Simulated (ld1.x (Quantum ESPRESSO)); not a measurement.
# Configuration tests for astatine (At) (PAW)

ld1.x (Quantum ESPRESSO) 7.5 input, shortened:

```
&input
   title='At', zed=85., rel=1, dft='PW91', iswitch=3,
   config='[Xe] 4f14 5d10 6s1.5 6p5.5'
 /
 &inputp
   pseudotype=3, lpaw=.true., tm=.true., lloc=-1, rcloc=1.65,
   nlcc=.true., new_core_ps=.true., rcore=0.90,
   which_augfun='PSQ', rmatch_augfun_nc=.true.
 /
6
6S  1  0   1.50   0.00  1.25  1.75  0.0
6S  1  0   0.00  -0.60  1.25  1.75  0.0
6P  2  1   5.50   0.00  2.00  2.55  0.0
6P  2  1   0.00   3.20  2.00  2.55  0.0
5D  3  2  10.00   0.00  0.90  1.00  0.0
5D  3  2   0.00   0.20  0.90  1.00  0.0
 &test
   configts(1)='5d10 6s1.5 6p5.5'
 /
```

Energies are relative to the spin-unpolarised reference configuration 5d10 6s1.5 6p5.5; without spin polarisation the order of configurations can differ from experiment. The frozen-core shift is the all-electron ΔE with the core orbitals held at their reference shape minus the fully relaxed ΔE.

```csv
valence configuration,charge,ΔE all-electron (eV),error AE − PS (meV),frozen-core shift (meV)
5d10 6s2 6p5,0,-6.406,+1.0,-0.2
5d10 6s2 6p4,+1,4.137,-2.0,+3.9
5d10 6s2 6p3,+2,22.911,-7.1,+12
5d10 6s1 6p5,+1,17.700,-5.0,+5.3
5d10 6s1 6p6,0,6.486,-1.3,+0.7
5d10 6s2 6p1,+4,87.844,-43,+48
5d9 6s2 6p6,0,28.334,-50,+79
```

A variational frozen-core shift is positive and of second order in the change. This column holds negative values, so the frozen-core run of ld1.x carries numerical noise or an error of first order here, and the column gives no more than the rough size of the effect.

Note: ghost state, extra bound levels that the all-electron valence spectrum of the same l lacks: s at -60.8 eV. A true bound ghost makes a file unfit for plane-wave use.

Time and hardware: the run behind this needed 4.2 s (wall time) on one thread (processor not recorded).
